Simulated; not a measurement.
Reactions of CH3ClZn (`Cl[CH2][ZnH]`).

Calculated with an electronic-structure code (gas phase, PBE0-D4/def2-TZVP geometries, no zero-point term in ΔE). CCSD(T)/CBS adds triple-zeta CCSD(T) − MP2 to the extrapolated MP2 energy (def2 sets, frozen cores). This one scheme is used for every species, atoms too. Functionals use def2-TZVPP. B3LYP here is the variant with VWN-RPA as its local correlation; programs differ in this. Open shells (•) are unrestricted, without spin–orbit coupling. Spin–orbit coupling would lower the free atoms: a little for C, Cl. def2 core potentials past Kr. Bonds to Ga, Te, Zn are less sure, by a few kJ/mol each and by 10 to 20 or more in all where they break to atoms, as the def2 sets lack core-valence functions. Scalar relativity is left out up to krypton. Each species was taken in one conformer, which may not be the lowest.

| reaction | CCSD(T)/CBS(def2) (kJ/mol) |
| --- | --- |
| `Cl[CH2][ZnH]` + `[F][GaH2]` → `[F][GaH][ZnH]` + `CCl` | ? |
| `Cl[CH2][ZnH]` + CH₃SH → `C[S][ZnH]` + `CCl` | ? |
| `Cl[CH2][ZnH]` + `N=CO` → `O/C=[N]/[ZnH]` + `CCl` | -48 |
| `Cl[CH2][ZnH]` + `[SH][GaH2]` → `[ZnH][S][GaH2]` + `CCl` | -131 |
| `Cl[CH2][ZnH]` + H–F → `[F][ZnH]` + `CCl` | ? |
| `Cl[CH2][ZnH]` + `[SiH3][TeH]` → `[SiH3][Te]CCl` + `[ZnH2]` | 30 |
| `Cl[CH2][ZnH]` + `NCF` → `FC[NH][ZnH]` + `CCl` | -41 |
| `Cl[CH2][ZnH]` + H₂S → `S[CH2][ZnH]` + HCl | -14 |
| `Cl[CH2][ZnH]` → C• + Cl• + 3 H• + Zn (atom) | 1600 |
| `Cl[CH2][ZnH]` + `CC(F)F` → `CC(F)(F)CCl` + `[ZnH2]` | 7 |

Problem. Fill in the missing values. (An estimate is asked.)

Solution. The calculation gave: `Cl[CH2][ZnH]` + `[F][GaH2]` → `[F][GaH][ZnH]` + `CCl`: -68.3 kJ/mol; `Cl[CH2][ZnH]` + CH₃SH → `C[S][ZnH]` + `CCl`: -106.5 kJ/mol; `Cl[CH2][ZnH]` + H–F → `[F][ZnH]` + `CCl`: -106.5 kJ/mol.

Largest T1 diagnostic: 0.018, for `[F][ZnH]`.

Wall times of runs on species here (2 to 11 atoms): PBE0-D4/def2-TZVPP single point (22 runs), 0.15 to 4.1 s each; CCSD(T)/def2-TZVPP single point (13 runs), 0.25 s to 5.4 min each; PBE0-D4/def2-TZVP relaxation (22 runs), 0.6 to 30 s each; PBE0-D4/def2-TZVP vibrational analysis (20 runs), 1.2 s to 2.4 min each. They ran on 2 to 4 threads of various AMD EPYC, Arm Neoverse and Intel Xeon processors (where recorded). Some hosts were shared with other jobs. The program was a development build.
